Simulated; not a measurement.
Computed with an electronic-structure code on PBE0-D4/def2-TZVP structures; ΔE is electronic, products minus reactants. CCSD(T)/CBS is the MP2 limit (def2-TZVPP, def2-QZVPP) plus CCSD(T) − MP2 in def2-TZVPP, frozen cores. For Ti outer-core shells are correlated without core-valence functions, which leaves a few kJ/mol of doubt a bond. Scalar relativity is left out up to krypton. One conformer a species, not always the lowest.

`CC1=CC(C)=[O+][B-](O)(F)O1` + `[OH][Ti]([OH])([OH])[OH]` → `CC1=CC(C)=[O+][Ti-]([OH])([OH])([OH])[O]1` + `OB(O)F`  (substitution at a C–O bond)

| species | HF/def2-SVP energy (Eh) |
| --- | --- |
| `CC1=CC(C)=[O+][B-](O)(F)O1` | -542.48454 |
| `[OH][Ti]([OH])([OH])[OH]` | -1150.02322 |
| `CC1=CC(C)=[O+][Ti-]([OH])([OH])([OH])[O]1` | -1417.54782 |
| `OB(O)F` | -274.98274 |

Problem. Work out ΔE.

Solution. ΔE = (-1417.54782) + (-274.98274) − (-542.48454) − (-1150.02322) = -0.02280 Eh = -59.9 kJ/mol. CCSD(T)/CBS gives -50.0 kJ/mol.

Largest T1 diagnostic among the species: 0.024, so the coupled-cluster value is less sure than usual.

The D4 term adds −5.7 kJ/mol with B3LYP and −3.6 kJ/mol with PBE0; it sums over pairs of atoms, weighted by their polarisabilities, and B3LYP, whose exchange is more repulsive, gets the larger term. At CCSD(T), def2-SVP lies −13.5 kJ/mol from the extrapolated value and def2-TZVPP +2.7 kJ/mol. In def2-TZVPP, CCSD(T) changes the Hartree–Fock value by +6.3 kJ/mol (the triples alone add −1.8 kJ/mol) and MP2 changes it by +11.5 kJ/mol.

B3LYP here is the variant with VWN-RPA as its local correlation; programs differ in this.

Wall times of runs on species here (6 to 21 atoms): PBE0-D4/def2-TZVPP single point (4 runs), 1.2 to 6.5 s each on 2 to 4 threads, plus one NVIDIA H100 GPU for 2 of the runs; PBE0-D4/def2-TZVP vibrational analysis (2 runs), 36 s to 2.1 min each on 2 to 4 threads. They ran on AMD EPYC 7R13 or Arm Neoverse V2 (where recorded). Some hosts and some GPUs were shared, so the times are rough. The program was a development build.
